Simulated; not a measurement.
`FC1=CCC(F)C1` at its PBE0-D4/def2-TZVP geometry, where that method's forces vanish. Charge 0, multiplicity 1.

```
atom    x (Å)    y (Å)    z (Å)
  F1  -0.4277   2.6022   0.0054
  C2  -0.3146   1.2764   0.0359
  C3  -1.1264   0.4397   0.6626
  C4  -0.6790  -0.9699   0.4222
  C5   0.7080  -0.8162  -0.2160
  F6   1.6748  -1.0055   0.7638
  C7   0.7949   0.6251  -0.7146
  H8  -1.9966   0.7241   1.2376
  H9  -1.3629  -1.5040  -0.2476
 H10  -0.5932  -1.5666   1.3341
 H11   0.9083  -1.5547  -0.9947
 H12   1.7756   1.0524  -0.4921
 H13   0.6389   0.6973  -1.7965
```

For each bond, give half the difference of the two atoms' forces along it (eV/Å; positive pushes the atoms apart) under PBE-D4, r2SCAN-D4, B3LYP-D4, ωB97M-V in def2-TZVPP. (An estimate is asked.)

The calculation gave: 
```csv
bond,length (Å),PBE-D4,r2SCAN-D4,B3LYP-D4,ωB97M-V
F1–C2,1.331,0.44,0.26,0.35,0.31
C2–C3,1.324,0.37,0.13,-0.09,-0.25
C2–C7,1.489,-0.17,-0.06,0.06,0.15
C3–C4,1.498,-0.10,0.04,0.20,0.27
C3–H8,1.081,-0.05,-0.13,-0.15,-0.10
C4–C5,1.535,0.02,0.07,0.13,0.06
C4–H9,1.096,0.09,-0.04,-0.11,-0.14
C4–H10,1.093,0.11,-0.04,-0.13,-0.13
C5–F6,1.389,0.53,0.33,0.38,0.25
C5–C7,1.528,-0.01,0.06,0.12,0.08
C5–H11,1.092,0.04,-0.12,-0.22,-0.18
C7–H12,1.093,0.11,-0.05,-0.12,-0.13
C7–H13,1.095,0.08,-0.04,-0.10,-0.14
```

B3LYP here is the variant with VWN-RPA as its local correlation; programs differ in this.

Computed with an electronic-structure code.

Wall times of runs on this molecule (13 atoms): PBE-D4/def2-TZVPP single point, 3.2 s; PBE0-D4/def2-TZVPP single point, 3.8 s; r2SCAN-D4/def2-TZVPP single point, 6 s; B97M-V/def2-TZVPP single point, 12 s; PBE0-D4/def2-TZVP relaxation, 47 s; PBE0-D4/def2-TZVP vibrational analysis, 4 min. They ran on 4 threads of Arm Neoverse V2. The hosts were shared, and the program was a development build.
